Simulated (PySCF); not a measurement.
C3H2N, SMILES `C=[C]C#N` (charge 0, multiplicity 2)

Computed with r2SCAN-D4/def2-TZVP in PySCF.

```yaml
highest_occupied_spin_orbital: -6.24 eV
dipole_moment: 3.96 D
total_energy: -4629.37 eV
cost: very roughly 6 core-minutes
```

```xyz
6

C     -1.0893     0.2050     0.0866
C      0.1813    -0.0291     0.2421
C      1.4736    -0.2765     0.4004
N      2.6246    -0.4951     0.5415
H     -1.8131    -0.6050     0.0039
H     -1.4812     1.2200     0.0332
```
Charge 0, spin multiplicity 2.
